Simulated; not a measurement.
All-electron atom: Cm- in [Rn] 5f7 6d2 7s2.

All-electron calculation, scalar-relativistic Kohn-Sham, LDA (Slater exchange, VWN5 correlation), spin-polarised, spherical densities, finite nucleus; open shells are filled with parallel spins first (spin-orbit coupling, left out, can overturn this in heavy ions); Fermi nuclear charge, rms radius 5.8153 fm; hard spherical wall at 6 bohr. Program: a radial shooting solver on a logarithmic mesh with Libxc functionals.

Energy parts (hartree):
total: -31184.1443
kinetic: 37302.9320
electron-nucleus: -79561.6291
Hartree: 11569.9323
exchange-correlation: -495.3795

Orbitals (lengths in bohr, moments of r in powers of bohr):
\begin{tabular}{lrrr}
orbital & occ. & eigenvalue (hartree) & <r^4> \\ \hline
1s down & 1 & -4725.871 & 1.561e-07 \\
1s up & 1 & -4725.871 & 1.561e-07 \\
2s up & 1 & -898.2234 & 0.00002091 \\
2s down & 1 & -898.2209 & 0.00002091 \\
2p up & 3 & -735.3616 & 0.00001986 \\
2p down & 3 & -735.3593 & 0.00001986 \\
3s up & 1 & -229.7055 & 0.0007358 \\
3s down & 1 & -229.6759 & 0.0007357 \\
3p up & 3 & -184.9396 & 0.0009055 \\
3p down & 3 & -184.9089 & 0.0009054 \\
3d up & 5 & -148.4437 & 0.0007028 \\
3d down & 5 & -148.4185 & 0.0007027 \\
4s up & 1 & -59.74647 & 0.01455 \\
4s down & 1 & -59.72415 & 0.01455 \\
4p up & 3 & -45.13850 & 0.02063 \\
4p down & 3 & -45.11772 & 0.02061 \\
4d up & 5 & -31.27383 & 0.02557 \\
4d down & 5 & -31.25093 & 0.02552 \\
4f up & 7 & -16.89506 & 0.02746 \\
4f down & 7 & -16.86343 & 0.02734 \\
5s up & 1 & -13.35740 & 0.2476 \\
5s down & 1 & -13.25955 & 0.2453 \\
5p up & 3 & -8.73358 & 0.4132 \\
5p down & 3 & -8.61196 & 0.4090 \\
5d up & 5 & -4.09750 & 0.8150 \\
5d down & 5 & -3.95538 & 0.8089 \\
6s up & 1 & -1.71220 & 5.873 \\
6s down & 1 & -1.57134 & 6.100 \\
6p up & 3 & -0.60857 & 16.19 \\
6p down & 3 & -0.49478 & 17.81 \\
5f up & 7 & 0.09044 & 8.408 \\
7s up & 1 & 0.15169 & 184.6 \\
7s down & 1 & 0.19710 & 196.8 \\
5f down & 0 & 0.23314 & 11.49 \\
6d up & 2 & 0.25375 & 118.1 \\
6d down & 0 & 0.31361 & 136.3 \\
7p up & 0 & 0.35403 & 263.3 \\
7p down & 0 & 0.39237 & 273.5 \\
6f up & 0 & 0.66554 & 297.6 \\
6f down & 0 & 0.69982 & 306.0 \\
7d up & 0 & 0.73293 & 289.7 \\
7d down & 0 & 0.78253 & 283.3 \\
\end{tabular}

The highest occupied level is 6d up at 6.905 eV. The configuration is held as typed, so some empty levels lie below it. The pressure on the wall is 11.4 GPa. Summed over all electrons, <r^2> = 95.73 bohr^2, which gives a Langevin (diamagnetic) susceptibility term of -75.8 x 10^-6 cm^3/mol. The electron density at the nucleus is 9.607e+06 e/bohr^3 (large components only). The density falls to 0.001 e/bohr^3 at r = 5.03 bohr.

Time and hardware: the run behind this took 0.35 s (wall time) on one thread (processor not recorded).
